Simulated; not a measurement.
Reactions of Cl$_{2}$H$_{6}$InNSi$_{2}$ (`[SiH3][N]([SiH3])[In]([Cl])[Cl]`).

Program: an electronic-structure code. Geometries: PBE0-D4/def2-TZVP. ΔE: electronic, gas phase. CBS: MP2 limit from def2 TZ/QZ plus the TZ coupled-cluster correction, frozen cores. This one scheme is used for every species. DFT in def2-TZVPP. def2 core potentials past Kr. For Br, In, Mg outer-core shells are correlated without core-valence functions, which leaves a few kJ/mol of doubt a bond. Scalar relativity is left out up to krypton. Each species was taken in one conformer, which may not be the lowest.

| reaction | HF/CBS(def2) (kJ/mol) | revPBE-D4 (kJ/mol) |
| --- | --- | --- |
| `[SiH3][N]([SiH3])[In]([Cl])[Cl]` + `CN(C)BF` → `C[N](C)[In]([Cl])[Cl]` + `FBN([SiH3])[SiH3]` | 37 | 35 |
| `[SiH3][N]([SiH3])[In]([Cl])[Cl]` + `O=C=[N][AlH2]` → `O=C=[N][In]([Cl])[Cl]` + `[AlH2][N]([SiH3])[SiH3]` | 13 | 11 |
| `[SiH3][N]([SiH3])[In]([Cl])[Cl]` + `C[O][Mg][NH2]` → `C[O][In]([Cl])[Cl]` + `[NH2][Mg][N]([SiH3])[SiH3]` | 29 | 17 |
| `[SiH3][N]([SiH3])[In]([Cl])[Cl]` + H₂O → `[OH][In]([Cl])[Cl]` + `[SiH3]N[SiH3]` | -13 | -2 |
| `[SiH3][N]([SiH3])[In]([Cl])[Cl]` + `[OH][Mg][SH]` → `[SH][In]([Cl])[Cl]` + `[OH][Mg][N]([SiH3])[SiH3]` | -30 | -32 |
| `[SiH3][N]([SiH3])[In]([Cl])[Cl]` + H₂ → `[Cl][InH][Cl]` + `[SiH3]N[SiH3]` | -36 | -3 |
| `[SiH3][N]([SiH3])[In]([Cl])[Cl]` + CH₄ → `[CH3][In]([Cl])[Cl]` + `[SiH3]N[SiH3]` | 22 | 26 |
| `[SiH3][N]([SiH3])[In]([Cl])[Cl]` + `[OH][Mg][Br]` → `[Cl][In]([Cl])[Br]` + `[OH][Mg][N]([SiH3])[SiH3]` | 12 | 8 |
| `[SiH3][N]([SiH3])[In]([Cl])[Cl]` + `CCB(F)S` → `[F][In]([Cl])[N]([SiH3])[SiH3]` + `CCB(S)Cl` | 130 | 94 |

(1) Give the CCSD(T)/CBS values in the same order. (An estimate is asked.)

Largest T1 diagnostic: 0.016, for `O=C=[N][AlH2]`.

Answers

(1) Computed: 40, 20, 30, 13, -23, 10, 39, 17, 105 kJ/mol.

Wall-clock times of runs on species here (2 to 13 atoms): revPBE-D4/def2-TZVPP single point (25 runs), 0.1 to 11 s each on 2 to 4 threads, plus one NVIDIA H100 GPU for 3 of the runs; PBE0-D4/def2-TZVP vibrational analysis (25 runs), 0.15 s to 4.4 min each on 2 to 4 threads, plus one NVIDIA H100 GPU for 4 of the runs. They ran on various AMD EPYC, Arm Neoverse and Intel Xeon processors (where recorded). Some hosts and some GPUs were shared, so the times are rough. The program was a development build.
